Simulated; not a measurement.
At68+, 17 electrons, occupied as [Ne] 3s2 3p5.

All-electron calculation, scalar-relativistic Kohn-Sham, r2SCAN, spin-polarised, spherical densities, finite nucleus; open shells are filled with parallel spins first (spin-orbit coupling, left out, can overturn this in heavy ions); meta-GGA in the generalised Kohn-Sham scheme; Fermi nuclear charge, rms radius 5.5391 fm. Program: a radial shooting solver on a logarithmic mesh with Libxc functionals.

Energy parts (hartree):
total: -17413.3668
kinetic: 20542.2428
electron-nucleus: -39393.0169
Hartree: 1642.5096
exchange-correlation: -205.1023

Orbitals (lengths in bohr, moments of r in powers of bohr; r(max) is where P^2 peaks):
orbital  occ.  eigenvalue (hartree)      <r>    r(max)  <1/r>       <r^4>
1s up       1             -3736.801  0.01529  0.009300  107.2   2.953e-07
1s down     1             -3736.550  0.01529  0.009300  107.2   2.953e-07
2s up       1             -843.6449  0.06372   0.05408  25.47  0.00004006
2s down     1             -843.5665  0.06372   0.05409  25.47  0.00004003
2p up       3             -749.0053  0.05815   0.04529  22.06  0.00003354
2p down     3             -748.8236  0.05815   0.04530  22.05  0.00003352
3s up       1             -333.6213   0.1556    0.1472  10.10    0.001122
3s down     1             -333.0591   0.1557    0.1472  10.09    0.001124
3p up       3             -305.9602   0.1553    0.1464  9.128    0.001180
3p down     2             -305.3942   0.1554    0.1464  9.124    0.001183

The highest occupied level is 3p down at -8310.2 eV. The density falls to 0.001 e/bohr^3 at r = 0.50 bohr. The spin density at the nucleus is 6.3 e/bohr^3 (1s -147.6, 2s 76.0, 3s 77.9). Summed over all electrons, <r^2> = 0.2299 bohr^2, which gives a Langevin (diamagnetic) susceptibility term of -0.182 x 10^-6 cm^3/mol. The electron density at the nucleus is 3.796e+06 e/bohr^3 (large components only).

The calculation behind this took 0.09 s of wall time on one thread (processor not recorded).
